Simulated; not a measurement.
**Ligand exchange: GaH2Br + GeH2(CH3)I → GaH2I + GeH2(CH3)Br**

Species: GaH2Br `[GaH2][Br]`, singlet; GeH2(CH3)I, singlet; GaH2I `[GaH2][I]`, singlet; GeH2(CH3)Br, singlet. The partners trade Br for I: Ga–Br and Ge–I bonds give way to Ga–I and Ge–Br.

Shapes, held fixed at every level: PBE0-D4/def2-TZVP. Programs: an electronic-structure code. The zero-point and thermal change to 298 K, harmonic and unscaled (PBE0-D4/def2-TZVP), is 0.0 kJ/mol.

```json
{"level": "HF/def2-SVP", "kind": "Hartree–Fock", "ΔH(298 K) (kJ/mol)": "-0.3", "less CCSD(T)/def2-TZVPP": "-0.1", "core time (sum over the molecules)": "–"}
{"level": "PBE-D4/def2-TZVPP", "kind": "GGA", "ΔH(298 K) (kJ/mol)": "+0.6", "less CCSD(T)/def2-TZVPP": "+0.8", "core time (sum over the molecules)": "18 s"}
{"level": "r2SCAN-D4/def2-TZVPP", "kind": "meta-GGA", "ΔH(298 K) (kJ/mol)": "+0.5", "less CCSD(T)/def2-TZVPP": "+0.7", "core time (sum over the molecules)": "33 s"}
{"level": "PBE0-D4/def2-TZVPP", "kind": "global hybrid", "ΔH(298 K) (kJ/mol)": "+0.4", "less CCSD(T)/def2-TZVPP": "+0.6", "core time (sum over the molecules)": "21 s"}
{"level": "r2SCAN0-D4/def2-TZVPP", "kind": "global hybrid", "ΔH(298 K) (kJ/mol)": "+0.4", "less CCSD(T)/def2-TZVPP": "+0.6", "core time (sum over the molecules)": "36 s"}
{"level": "wB97M-V/def2-TZVPP", "kind": "range-separated hybrid", "ΔH(298 K) (kJ/mol)": "+0.8", "less CCSD(T)/def2-TZVPP": "+1.0", "core time (sum over the molecules)": "81 s"}
{"level": "CCSD(T)/def2-TZVPP", "kind": "coupled cluster or CI", "ΔH(298 K) (kJ/mol)": "-0.2", "less CCSD(T)/def2-TZVPP": "0.0", "core time (sum over the molecules)": "10 min"}
```

The highest level, CCSD(T)/def2-TZVPP, gives ΔH(298 K) = -0.2 kJ/mol; the levels span -0.3 to +0.8. That is about zero within the method's error. They disagree on the sign: 5 of 7 are positive. The column of differences is taken from that level and isn't an error. No measured value is set beside it here. For atoms past krypton def2 sets carry core potentials with scalar relativity. Relativity is left out for Br, Ga, Ge. Outer-core shells of Br, Ga, Ge, I are correlated, in sets that cover them unevenly. Core time is wall time times threads, on shared x86 and Arm servers, and rough.

Timing: 32 timed runs behind this (inputs of 4 to 8 atoms) needed 1 to 85 s of wall time each (median 2.3 s), on 2 to 4 threads of Arm Neoverse V2 or Intel Xeon 6975P-C (where recorded). For example: PBE0-D4/def2-TZVPP single point (4 runs), 1.1 to 2.3 s each; PBE-D4/def2-TZVPP single point (4 runs), 1 to 1.7 s each; CCSD(T)/def2-SVP single point (4 runs), 1.6 to 4.4 s each; r2SCAN0-D4/def2-TZVPP single point (4 runs), 1.8 to 3.9 s each; CCSD(T)/def2-TZVPP single point (4 runs), 9.5 to 80 s each; PBE0-D4/def2-TZVP vibrational analysis (4 runs), 29 to 85 s each. This isn't a like-for-like benchmark. Some hosts were shared, so the times are rough. The program was a development build.
